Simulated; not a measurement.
Reactions of C3H8FNOSi (`C=C[Si](N)(F)OC`).

Calculated with an electronic-structure code (gas phase, PBE0-D4/def2-TZVP geometries, no zero-point term in ΔE). CBS: MP2 limit from def2 TZ/QZ plus the TZ coupled-cluster correction, frozen cores. This one scheme is used for every species. Functionals use def2-TZVPP. B3LYP here is the variant with VWN-RPA as its local correlation; programs differ in this. Elements past krypton have def2 core potentials. For Ge, In outer-core shells are correlated without core-valence functions, which leaves a few kJ/mol of doubt a bond. Scalar relativity is left out up to krypton. Each species was taken in one conformer, which may not be the lowest.

| reaction | PBE-D4 (kJ/mol) | ωB97X-V (kJ/mol) | B3LYP-D4 (kJ/mol) |
| --- | --- | --- | --- |
| `C=C[Si](N)(F)OC` + `C=C(N)O` → `C=COC(=C)N` + `CO[SiH](N)F` | 69 | 72 | 71 |
| `C=C[Si](N)(F)OC` + `[CH3][AlH2]` → `C=[CH][AlH][CH3]` + `CO[SiH](N)F` | 1 | 1 | 1 |
| `C=C[Si](N)(F)OC` + `[OH][InH][Cl]` → `C[O][InH][Cl]` + `C=C[Si](N)(O)F` | 5 | 8 | 7 |
| `C=C[Si](N)(F)OC` + `[SH][GeH2][Cl]` → `C[S][GeH2][Cl]` + `C=C[Si](N)(O)F` | -47 | -40 | -40 |

**Question.** Give the CCSD(T)/CBS values in the same order. (An estimate is asked.)

**Answer.** The calculation gave: 78, -2, 5, -48 kJ/mol.

Largest T1 diagnostic: 0.016, for `C[O][InH][Cl]`.

Wall times of runs on species here (5 to 15 atoms): PBE-D4/def2-TZVPP single point (11 runs), 1.3 to 4 s each on 2 to 4 threads, plus one NVIDIA H100 GPU for one of the runs; PBE0-D4/def2-TZVP vibrational analysis (9 runs), 36 s to 3.8 min each on 2 to 4 threads. They ran on various AMD EPYC and Arm Neoverse processors (where recorded). Some hosts and some GPUs were shared with other jobs. The program was a development build.
